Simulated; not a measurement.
Basis sets compared for Au(CO)(SMe) (C2H3AuOS). The state is a singlet with charge 0. Geometry PBE-D4/def2-SVP. The program on 2 threads of AMD EPYC 7R43 on a shared host; times are rough, and most runs start from earlier orbitals.

```xyz
8

Au    1.017   -0.799    0.723
C     2.792   -1.485    0.403
O     3.850   -1.875    0.173
S    -1.086   -0.007    1.150
C    -1.552    0.898   -0.386
H    -0.869    1.745   -0.588
H    -2.569    1.298   -0.210
H    -1.584    0.227   -1.265
```

In the def2 sets Au takes a core potential; there is no spin–orbit coupling.

Binding counts from free atoms (Au doublet, C triplet, O triplet, S triplet, H doublet) in the same basis, without a counterpoise term.

| level | functions | energy (Eh) | HOMO (eV) | LUMO (eV) | binding per atom (eV) | wall time |
| --- | --- | --- | --- | --- | --- | --- |
| PBE-D4/def2-SVP | 107 | -686.6741 | -5.21 | -3.10 | 4.15 | 1.7 s |
| PBE0-D4/def2-SVP | 107 | -686.6533 | -6.16 | -2.31 | 3.98 | 2.6 s |

(1) Estimate the rows for PBE-D4/def2-TZVP, PBE0-D4/def2-TZVP (with forces).

Answers

(1) 
```json
{"level": "PBE-D4/def2-TZVP", "functions": "188", "energy (Eh)": "-687.0029", "HOMO (eV)": "-5.34", "LUMO (eV)": "-3.18", "binding per atom (eV)": "4.14", "wall time": "3.1 s"}
{"level": "PBE0-D4/def2-TZVP (with forces)", "functions": "188", "energy (Eh)": "-686.9803", "HOMO (eV)": "-6.27", "LUMO (eV)": "-2.35", "binding per atom (eV)": "3.99", "wall time": "6.5 s"}
```
